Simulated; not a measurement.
Reactions of `C[Se][Al]([Cl])[Cl]`.

Gas-phase electronic energies from the program, PBE0-D4/def2-TZVP geometries. CBS: MP2 limit from def2 TZ/QZ plus the TZ coupled-cluster correction, frozen cores. This one scheme is used for every species. Triplets are unrestricted, without spin–orbit coupling. For Br, Ge, Se outer-core shells are correlated without core-valence functions, which leaves a few kJ/mol of doubt a bond. Scalar relativity is left out up to krypton. Each species was taken in one conformer, which may not be the lowest.

Task: Order these by ΔE at CCSD(T)/CBS, lowest first. (An estimate is asked.)
A. `C[Se][Al]([Cl])[Cl]` → `[CH2]` (triplet) + `[Cl][Al]([Cl])[SeH]`
B. `C[Se][Al]([Cl])[Cl]` + H–F → `[F][Al]([Cl])[Cl]` + `C[SeH]`
C. `C[Se][Al]([Cl])[Cl]` + `CCO` → `CC[O][Al]([Cl])[Cl]` + `C[SeH]`
D. `C[Se][Al]([Cl])[Cl]` + NH₃ → `[NH2][Al]([Cl])[Cl]` + `C[SeH]`
E. `C[Se][Al]([Cl])[Cl]` + `CC=S` → `C[Se]CC=S` + `[Cl][AlH][Cl]`
F. `C[Se][Al]([Cl])[Cl]` + `O[B-]1(O)OC(C(F)(F)F)=CC(C(F)(F)F)=[O+]1` → `FC(F)(F)C1=CC(C(F)(F)F)=[O+][Al-]([Cl])([Cl])[O]1` + `C[Se]B(O)O`
G. `C[Se][Al]([Cl])[Cl]` + HBr → `[Cl][Al]([Cl])[Br]` + `C[SeH]`
H. `C[Se][Al]([Cl])[Cl]` + `[OH][GeH3]` → `C[Se][GeH2][OH]` + `[Cl][AlH][Cl]`

Result: F (-112.2 kJ/mol), B (-54.3 kJ/mol), G (-36.6 kJ/mol), C (-15.0 kJ/mol), D (+24.5 kJ/mol), H (+46.1 kJ/mol), E (+143.9 kJ/mol), A (+426.7 kJ/mol).

Largest T1 diagnostic: 0.016, for `CC=S`.

Wall-clock times of runs on species here (2 to 19 atoms): PBE0-D4/def2-TZVP relaxation (20 runs), 0.76 s to 3.8 min each on 2 to 11 threads, plus one NVIDIA H100 GPU for 3 of the runs; PBE0-D4/def2-TZVP vibrational analysis (15 runs), 1.2 s to 3.1 min each on 2 to 4 threads. They ran on various AMD EPYC, Arm Neoverse and Intel Xeon processors (where recorded). Some hosts and some GPUs were shared with other jobs. The program was a development build.
